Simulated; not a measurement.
Series: sandwiches with metal-metal bonds or inorganic rings. All species are isolated molecules in the gas phase. Each species was relaxed from one start; no search for lower structures was made at this level. Multiplicities of some members were assumed. In the def2 sets, heavy atoms carry core potentials.

Method: PBE-D3(BJ)/def2-SVPD // PBE-D3(BJ)/def2-SVP. All candidates: neutral, multiplicity 1.

| Property | Result |
|---|---|
| vertical ionisation energy (Delta-SCF) | 7.37 eV |
| HOMO–LUMO gap | 3.25 eV |
| HOMO | -5.40 eV |

Question: Identify which member has these values.
A) Mg2Cp2
B) Zn2Cp2
C) dilithium stannole Li2[C4H4Sn]
D) Cd2Cp2

Answer: D, Cd2Cp2. The others give Zn2Cp2: 7.74 eV, 4.90 eV, -5.66 eV; Mg2Cp2: 7.48 eV, 3.79 eV, -5.09 eV; dilithium stannole Li2[C4H4Sn]: 6.58 eV, 2.92 eV, -4.12 eV
